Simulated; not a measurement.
Input (PBE0/def2-TZVP):

Input:
```yaml
crystal:
  periodic: [false, false, false]
  atoms:
    - {symbol: O, position_ang: [-1.18193909, 0.12419927, 0.04166053]}
    - {symbol: C, position_ang: [0.00451258, -0.48234218, -0.21664706]}
    - {symbol: O, position_ang: [1.07859303, 0.30309383, 0.15369257]}
    - {symbol: H, position_ang: [-1.09182934, 1.06589480, -0.15697551]}
    - {symbol: H, position_ang: [0.00945295, -1.51938819, 0.11899586]}
    - {symbol: H, position_ang: [1.88206938, -0.07079834, -0.22496291]}
basis:
  gaussian:
    orbitals: def2-TZVP
hamiltonian:
  xc: {name: PBE0}
magnetization: {spin_polarized: true, initial_magnetization: 1}
```

Output:

```
Functional definition: PBE0
integrals: 0.02 GiB planned
614 factors; their error is unknown
mean field: 0.35 GiB planned
mean field evaluation 1: about -5170.2533 eV, gradient 3.7e1 eV
mean field evaluation 2: about -5166.6939 eV, gradient 5.0e1 eV
mean field evaluation 4: about -5174.6942 eV, gradient 1.5e0 eV
mean field evaluation 8: about -5174.7113 eV, gradient 6.5e-2 eV
mean field evaluation 16: about -5174.7113 eV, gradient 3.1e-5 eV
mean field -5174.71129384 eV, -190.1671325034 hartree, gradient 3.1e-5 eV, S^2 0.753076; 0 other end points of the search recorded, 0 dependent functions left out
reference -5174.71131625 eV, -190.1671333269 hartree; 13, 12 occupied and 98, 99 virtual orbitals, 614 factors
Total energy: -5174.71131625 eV, -190.1671333269 hartree
```

It need not be the lowest isomer of its formula.
